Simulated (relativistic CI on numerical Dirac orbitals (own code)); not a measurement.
## Slater and spin-orbit integrals, Hs⁶⁷⁺

Computed by Dirac-Coulomb-Breit CI, orbitals from a KLI potential per configuration, model QED (radiative potential, 1s self-energy scaled to tabulated hydrogen-like ionisation energies), unscaled Slater integrals (own radial code, finite nucleus).

Slater integrals F^k, G^k are unscaled and averaged over j, outside the closed core [Ar] 3d10; ζ comes from projecting the Hamiltonian with its Breit term on Σ l·s of the shell.

- 4s2.4p6.4d5: F^2(4d,4d) = 401030, F^4(4d,4d) = 273120, ζ(4d) = 422220 cm⁻¹; <r>(4d) = 0.2469, <r^2>(4d) = 0.06994 (bohr units).
- 4s2.4p6.4d4.4f: F^2(4d,4d) = 400840, F^4(4d,4d) = 272990, ζ(4d) = 421880, F^2(4d,4f) = 406700, F^4(4d,4f) = 262830, G^1(4d,4f) = 385000, G^3(4d,4f) = 274650, G^5(4d,4f) = 204640, ζ(4f) = 94569 cm⁻¹; <r>(4d) = 0.2471, <r^2>(4d) = 0.07002, <r>(4f) = 0.2252, <r^2>(4f) = 0.05711 (bohr units).
- 4s2.4p5.4d6: ζ(4p) = 3.8841e+06, F^2(4d,4d) = 400990, F^4(4d,4d) = 273090, F^2(4p,4d) = 400150, G^1(4p,4d) = 488510, G^3(4p,4d) = 313110, ζ(4d) = 421510 cm⁻¹; <r>(4p) = 0.2446, <r^2>(4p) = 0.06831, <r>(4d) = 0.2469, <r^2>(4d) = 0.06995 (bohr units).

Q: Give the Racah parameters of the d shell in 4s2.4p6.4d5.

A: B = F²/49 − 5F⁴/441 = 5088 cm⁻¹ and C = 35F⁴/441 = 21676 cm⁻¹.

Averages of the first 9 configurations, taken without configuration mixing, which lowers the lowest level and can move excited configurations by several eV; other configurations of the list can lie among them:

| Configuration | Parity | States | Average energy above the lowest level (eV) |
| --- | --- | --- | --- |
| 4s2.4p6.4d5 | even | 252 | 265.1 |
| 4s2.4p6.4d4.4f | odd | 2940 | 697.3 |
| 4s2.4p5.4d6 | odd | 1260 | 903.6 |
| 4s.4p6.4d5.4f | odd | 7056 | 2040.2 |
| 4p6.4d7 | even | 120 | 2967.1 |
| 4p5.4d8 | odd | 270 | 3600.8 |
| 4s2.4p6.4d3.5s2 | even | 120 | 2900.2 |
| 4s2.4p6.4d2.4f.5s2 | odd | 630 | 3330.0 |
| 4s.4p6.4d3.4f.5s2 | odd | 3360 | 4676.2 |

Run time: the calculation behind this took 0.81 s of wall time on one thread of Intel Xeon 6975P-C (Granite Rapids). The host was shared, so the time is rough.
